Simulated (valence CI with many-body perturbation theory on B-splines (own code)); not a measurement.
Level structure of Hs CIV

Calculated by valence CI with perturbative core correlation (CI+MBPT): three valence electrons over a frozen Dirac-Fock core [He], a basis of 11 s, 11 p, 10 d, 8 f, 5 g, 2 h functions for each j, with the one-electron correlation potential Σ1 (screened to all orders), the two-electron term Σ2, the three-electron term Σ3, Breit, model QED; selected single and double excitations, second order for the rest, scaled by the run's own slope (own B-spline code, finite nucleus).

The last digits are not significant, and no measured levels were compared; by estimate large intervals hold to a few tenths of a per cent, small ones and those within an open d or f shell to about a per cent.

Levels 1 to 45 of 195, with energies above the lowest level, (2s^2 2p1/2) J=1/2. "Leading %" is the weight of the configuration and term that name the level; weights of strongly mixed levels are sums over their largest components and can fall short, so below about 35 % the name and the second component can differ from the true leading terms, or belong to a minority configuration. In the jj column 3d3/2^4 stands for four electrons in 3d with j = 3/2.

| No. | Configuration | Term | J | E (eV) | Leading % | Leading jj | Second component | g |
| --- | --- | --- | --- | --- | --- | --- | --- | --- |
| 1 | 2s2 2p | 2P° | 1/2 | 0 | 100 | 2s^2 2p1/2 (100 %) |  | 0.537 |
| 2 | 2s 2p2 | 4P | 1/2 | 515 | 46 | 2s 2p1/2^2 (100 %) | 33 % 2s 2p2 2S | 1.896 |
| 3 | 2s2 2p | 2P° | 3/2 | 9344 | 99 | 2s^2 2p3/2 (99 %) |  | 1.252 |
| 4 | 2s 2p2 | 4P | 3/2 | 9687 | 89 | 2s 2p1/2 2p3/2 (100 %) | 7 % 2s 2p2 2D | 1.565 |
| 5 | 2s 2p2 | 2D | 5/2 | 9725 | 66 | 2s 2p1/2 2p3/2 (100 %) | 34 % 2s 2p2 4P | 1.237 |
| 6 | 2s 2p2 | 2D | 3/2 | 9867 | 60 | 2s 2p1/2 2p3/2 (100 %) | 40 % 2s 2p2 2P | 0.928 |
| 7 | 2s 2p2 | 2P | 1/2 | 9872 | 67 | 2s 2p1/2 2p3/2 (100 %) | 33 % 2s 2p2 4P | 1.274 |
| 8 | 2p3 | 2P° | 3/2 | 10385 | 50 | 2p1/2^2 2p3/2 (99 %) | 27 % 2p3 2D° | 1.256 |
| 9 | 2s 2p2 | 4P | 5/2 | 19060 | 66 | 2s 2p3/2^2 (100 %) | 34 % 2s 2p2 2D | 1.374 |
| 10 | 2s 2p2 | 2S | 1/2 | 19254 | 67 | 2s 2p3/2^2 (100 %) | 22 % 2s 2p2 4P | 1.868 |
| 11 | 2s 2p2 | 2P | 3/2 | 19256 | 56 | 2s 2p3/2^2 (100 %) | 33 % 2s 2p2 2D | 1.127 |
| 12 | 2p3 | 4S° | 3/2 | 19633 | 56 | 2p1/2 2p3/2^2 (100 %) | 44 % 2p3 2D° | 1.396 |
| 13 | 2p3 | 2D° | 5/2 | 19646 | 100 | 2p1/2 2p3/2^2 (100 %) |  | 1.109 |
| 14 | 2p3 | 2P° | 1/2 | 19757 | 100 | 2p1/2 2p3/2^2 (100 %) |  | 0.537 |
| 15 | 2s2 3s | 2S | 1/2 | 27843 | 98 | 2s^2 3s (98 %) |  | 1.949 |
| 16 | 2s2 3p | 2P° | 1/2 | 27997 | 96 | 2s^2 3p1/2 (96 %) |  | 0.621 |
| 17 | 2s 2p 3s | 4P° | 1/2 | 28166 | 87 | 2s 2p1/2 3s (99 %) | 12 % 2s 2p 3s 2P° | 2.340 |
| 18 | 2s 2p 3s | 4P° | 3/2 | 28197 | 56 | 2s 2p1/2 3s (100 %) | 44 % 2s 2p 3s 2P° | 1.458 |
| 19 | 2s 2p 3s | 2P° | 1/2 | 28270 | 96 | 2s 2p1/2 3s (98 %) |  | 0.566 |
| 20 | 2s 2p 3p | 4D | 1/2 | 28290 | 72 | 2s 2p1/2 3p1/2 (100 %) | 22 % 2s 2p 3p 2P | 0.195 |
| 21 | 2s 2p 3p | 4D | 3/2 | 28319 | 38 | 2s 2p1/2 3p1/2 (100 %) | 36 % 2s 2p 3p 2D | 1.012 |
| 22 | 2s 2p 3p | 4P | 1/2 | 28431 | 44 | 2s 2p1/2 3p1/2 (99 %) | 32 % 2s 2p 3p 2S | 1.830 |
| 23 | 2p2 3s | 4P | 1/2 | 28762 | 44 | 2p1/2^2 3s (98 %) | 32 % 2p2 3s 2S | 1.952 |
| 24 | 2p2 3p | 2P° | 1/2 | 28870 | 48 | 2p1/2^2 3p1/2 (98 %) | 37 % 2p2 3p 4D° | 0.613 |
| 25 | 2p3 | 2P° | 3/2 | 29081 | 50 | 2p3/2^3 (100 %) | 28 % 2p3 2D° | 1.249 |
| 26 | 2s2 3p | 2P° | 3/2 | 30760 | 98 | 2s^2 3p3/2 (98 %) |  | 1.298 |
| 27 | 2s2 3d | 2D | 3/2 | 30846 | 98 | 2s^2 3d3/2 (98 %) |  | 0.764 |
| 28 | 2s 2p 3p | 4P | 3/2 | 31081 | 32 | 2s 2p1/2 3p3/2 (100 %) | 26 % 2s 2p 3p 4D | 1.381 |
| 29 | 2s 2p 3p | 2D | 5/2 | 31115 | 43 | 2s 2p1/2 3p3/2 (100 %) | 40 % 2s 2p 3p 4D | 1.263 |
| 30 | 2s 2p 3p | 2D | 3/2 | 31127 | 42 | 2s 2p1/2 3p3/2 (100 %) | 26 % 2s 2p 3p 2P | 1.190 |
| 31 | 2s 2p 3p | 2P | 1/2 | 31132 | 44 | 2s 2p1/2 3p3/2 (100 %) | 22 % 2s 2p 3p 2S | 1.354 |
| 32 | 2s 2p 3d | 4F° | 3/2 | 31153 | 65 | 2s 2p1/2 3d3/2 (100 %) | 15 % 2s 2p 3d 2D° | 0.586 |
| 33 | 2s 2p 3d | 2F° | 5/2 | 31188 | 39 | 2s 2p1/2 3d3/2 (100 %) | 35 % 2s 2p 3d 4F° | 0.945 |
| 34 | 2s 2p 3d | 2P° | 3/2 | 31208 | 30 | 2s 2p1/2 3d3/2 (100 %) | 27 % 2s 2p 3d 2D° | 1.064 |
| 35 | 2s 2p 3d | 4D° | 1/2 | 31215 | 51 | 2s 2p1/2 3d3/2 (100 %) | 44 % 2s 2p 3d 2P° | 0.464 |
| 36 | 2s2 3d | 2D | 5/2 | 31440 | 98 | 2s^2 3d5/2 (98 %) |  | 1.167 |
| 37 | 2p2 3p | 2P° | 3/2 | 31653 | 36 | 2p1/2^2 3p3/2 (97 %) | 18 % 2p2 3p 4D° | 1.294 |
| 38 | 2p2 3d | 2D | 3/2 | 31721 | 44 | 2p1/2^2 3d3/2 (98 %) | 31 % 2p2 3d 4F | 0.763 |
| 39 | 2s 2p 3d | 4P° | 5/2 | 31751 | 32 | 2s 2p1/2 3d5/2 (100 %) | 31 % 2s 2p 3d 4D° | 1.279 |
| 40 | 2s 2p 3d | 2F° | 7/2 | 31785 | 43 | 2s 2p1/2 3d5/2 (100 %) | 34 % 2s 2p 3d 4F° | 1.180 |
| 41 | 2s 2p 3d | 2F° | 5/2 | 31802 | 43 | 2s 2p1/2 3d5/2 (100 %) | 28 % 2s 2p 3d 2D° | 1.057 |
| 42 | 2s 2p 3d | 2P° | 3/2 | 31810 | 39 | 2s 2p1/2 3d5/2 (98 %) | 28 % 2s 2p 3d 2D° | 1.148 |
| 43 | 2p2 3d | 2D | 5/2 | 32321 | 38 | 2p1/2^2 3d5/2 (98 %) | 17 % 2p2 3d 4D | 1.167 |
| 44 | 2s2 4s | 2S | 1/2 | 37195 | 98 | 2s^2 4s (98 %) |  | 1.974 |
| 45 | 2s2 4p | 2P° | 1/2 | 37253 | 98 | 2s^2 4p1/2 (98 %) |  | 0.638 |

The ionisation energy to 2s2 1S_0 of the next ion comes out as 48095 eV (NIST: 48100 ± 500 eV (theoretical)). All 195 levels together are meant to be complete up to 43376 eV.

Cost: the calculation behind this took 88 s of wall time on one thread of Arm Neoverse V1. The host was shared, so the time is rough.
